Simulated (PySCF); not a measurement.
# `C/C=C(\C)[SiH2]OC=O`: 4 charge schemes on one density

Compound: C5H10O2Si.
Structure used (GFN2-xTB), in Å, numbered top down from 1:
```
atom  x, y, z in Å
C1     2.4190    1.1234    0.0403
C2     0.9534    0.8336    0.0035
C3     0.4249   -0.3925    0.0069
C4     1.3087   -1.6071    0.0538
Si5   -1.4198   -0.7222   -0.0321
O6    -2.0789    0.8212   -0.0343
C7    -3.3689    1.0111   -0.0776
O8    -4.1993    0.1540   -0.1254
H9     2.6048    2.1785    0.2214
H10    2.9088    0.5395    0.8188
H11    2.8824    0.8507   -0.9091
H12    0.2951    1.6892   -0.0362
H13    2.0527   -1.5734   -0.7405
H14    0.7265   -2.5169   -0.0544
H15    1.8411   -1.6532    1.0035
H16   -1.8501   -1.4054   -1.2504
H17   -1.8971   -1.4139    1.1642
H18   -3.6122    2.0897   -0.0641
```

Density: PBE0/pcSseg-1 (PySCF); schemes: Mulliken, IAO, Hirshfeld and ESP-fitted. The structure is a single GFN2-xTB conformer in the gas phase; no vibrational or solvent corrections.

**Question.** At which atom do the 4 schemes differ most?

**Answer.** At Si5: from +0.391 (Hirshfeld) to +0.970 e (IAO), 0.579 e apart.

**Question.** Which atoms carry the highest charge in the Mulliken, IAO, Hirshfeld and ESP-fitted schemes?

**Answer.** The schemes don't all agree: Mulliken Si5 (+0.851); IAO Si5 (+0.970); Hirshfeld Si5 (+0.391); ESP-fitted C7 (+0.678).

**Question.** Give the atomic charges in each scheme.

**Answer.** In e:

```tsv
atom	environment	Mulliken	IAO	Hirshfeld	ESP-fitted
C1	allylic carbon	-0.219	-0.433	-0.114	-0.500
C2	alkene CH carbon	-0.161	-0.120	-0.035	+0.075
C3	fully substituted alkene carbon	-0.561	-0.295	-0.102	-0.120
C4	allylic carbon	-0.195	-0.424	-0.118	-0.563
Si5	oxygen-bound silicon	+0.851	+0.970	+0.391	+0.539
O6	oxygen singly bound to a carbonyl carbon	-0.561	-0.571	-0.173	-0.500
C7	carbonyl carbon	+0.448	+0.413	+0.181	+0.678
O8	carbonyl oxygen	-0.404	-0.445	-0.252	-0.527
H9	methyl hydrogen	+0.129	+0.153	+0.049	+0.154
H10	methyl hydrogen	+0.128	+0.150	+0.046	+0.151
H11	methyl hydrogen	+0.135	+0.154	+0.049	+0.155
H12	vinylic hydrogen	+0.099	+0.147	+0.035	+0.071
H13	methyl hydrogen	+0.131	+0.151	+0.046	+0.181
H14	methyl hydrogen	+0.115	+0.139	+0.043	+0.164
H15	methyl hydrogen	+0.135	+0.152	+0.046	+0.180
H16	Si–H hydrogen	-0.084	-0.133	-0.075	-0.072
H17	Si–H hydrogen	-0.085	-0.134	-0.075	-0.070
H18	formyl hydrogen	+0.102	+0.125	+0.059	+0.005
```

Mean size of the charges over all atoms: IAO 0.284 e, ESP-fitted 0.262 e, Mulliken 0.252 e, Hirshfeld 0.105 e. Each set sums to the total charge, 0, to within 0.001 e. The Hirshfeld scheme divides the density at each point in proportion to the densities of the neutral, spherically averaged free atoms. The ESP scheme fits charges at the nuclei, held to the total charge, to the electrostatic potential on points at 1.4 to 2.0 times the van der Waals radii.

**Question.** How many electrons does the IAO scheme count on O8?

**Answer.** Z − q = 8 − (-0.445) ≈ 8.444.

**Question.** How closely do the schemes follow one another over all atoms?

**Answer.** Correlation coefficient and root-mean-square difference: IAO with Hirshfeld 0.98, 0.225 e; Mulliken with IAO 0.96, 0.105 e; Mulliken with Hirshfeld 0.95, 0.204 e; IAO with ESP-fitted 0.91, 0.147 e; Hirshfeld with ESP-fitted 0.89, 0.224 e; Mulliken with ESP-fitted 0.84, 0.190 e.

**Question.** Sum the charges by element, for elements with more than one atom.

**Answer.** 
| element | atoms | Mulliken | IAO | Hirshfeld | ESP-fitted |
| --- | --- | --- | --- | --- | --- |
| C | 5 | -0.688 | -0.859 | -0.188 | -0.431 |
| O | 2 | -0.965 | -1.015 | -0.425 | -1.027 |
| H | 10 | +0.803 | +0.904 | +0.223 | +0.920 |

Cost: the PBE0/pcSseg-1 NMR shielding run behind this (18 atoms in its input) needed 39 s (wall time) on one thread of Arm Neoverse V2, with a peak memory of 0.9 GiB. The host was shared with other jobs.
